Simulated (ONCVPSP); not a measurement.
**Building the ONCV potential for Np (PBEsol, scalar-relativistic).**

Input for ONCVPSP 4.0.1:

```
# ATOM AND REFERENCE CONFIGURATION
# atsym  z   nc   nv     iexc    psfile
  Np 93.00   12    6  -116133      upf
#
#   n    l    f
    1    0    2.00
    2    0    2.00
    2    1    6.00
    3    0    2.00
    3    1    6.00
    3    2   10.00
    4    0    2.00
    4    1    6.00
    4    2   10.00
    4    3   14.00
    5    0    2.00
    5    1    6.00
    5    2   10.00
    5    3    3.00
    6    0    2.00
    6    1    6.00
    6    2    2.00
    7    0    2.00
#
# PSEUDOPOTENTIAL AND OPTIMIZATION
# lmax
    3
#
#   l,   rc,      ep,       ncon, nbas, qcut
    0    2.55    0.00    4    9    4.30
    1    2.60    0.00    3    6    4.20
    2    1.50    0.00    4    8   10.50
    3    0.40    0.00    4    9   24.30
#
# LOCAL POTENTIAL
# lloc, lpopt,  rc(5),   dvloc0
    4    5    0.30    0.00
#
# VANDERBILT-KLEINMAN-BYLANDER PROJECTORs
# l, nproj, debl
    0    2    3.60
    1    3    0.80
    2    2    1.70
    3    1    2.90
#
# MODEL CORE CHARGE
# icmod, fcfact, rcfact
    0    0.00    0.00
#
# LOG DERIVATIVE ANALYSIS
# epsh1, epsh2, depsh
   -6.00    5.00    0.04
#
# OUTPUT GRID
# rlmax, drl
    6.00    0.01
#
# TEST CONFIGURATIONS
# ncnf
    4
# nvcnf
#   n    l    f
    6
    5    2   10.00
    5    3    4.00
    6    0    2.00
    6    1    6.00
    6    2    1.00
    7    0    2.00
#
    6
    5    2   10.00
    5    3    4.00
    6    0    2.00
    6    1    6.00
    6    2    1.00
    7    0    1.00
#
    6
    5    2   10.00
    5    3    4.00
    6    0    2.00
    6    1    6.00
    6    2    1.00
    7    0    0.00
#
    6
    5    2   10.00
    5    3    5.00
    6    0    2.00
    6    1    6.00
    6    2    1.00
    7    0    0.00
#
```

Command:

```bash
oncvpsp.x < Np.dat > Np.out
```

Resulting log (shortened: citation, most of the input echo, consistency checks and plot data are left out):

```
[... start of the log left out ...]
         0.00001     0.00027       50.15

Calculating optimized projector #   1

 for l=   3

    Fraction of norm inside rc  0.038641
    Optimizing pswf for qcut=  24.27 a_B^-1,  ecut= 294.62 Ha
    Residual kinetic energy error=  2.47D-01 Ha

    Energy error per electron        Cutoff
         Ha          eV             Ha
         0.01000     0.27211     1971.60
         0.00100     0.02721     2275.36
         0.00010     0.00272     2847.98
         0.00001     0.00027     4142.19

Construct Vanderbilt / Kleinmman-Bylander projectors

B matrix Hermiticity error, ll=   0
   1   2    1.9040E-04

  Orthonormal projector coefficients  6.6566E+01  1.1926E+00

B matrix Hermiticity error, ll=   1
   1   2    1.4242E-04
   1   3   -2.1489E-04
   2   3    5.4272E-05

  Orthonormal projector coefficients  3.0387E+01  2.2454E+00  3.5604E-01

B matrix Hermiticity error, ll=   2
   1   2    7.6741E-04

  Orthonormal projector coefficients  5.4043E+01  5.3687E+00
oncvpsp: lschvkbb ERROR   4   3 100
```

The run stopped because the bound-state solver with the separable projectors failed.

The run took about 2.8 s on one core of a shared server CPU.
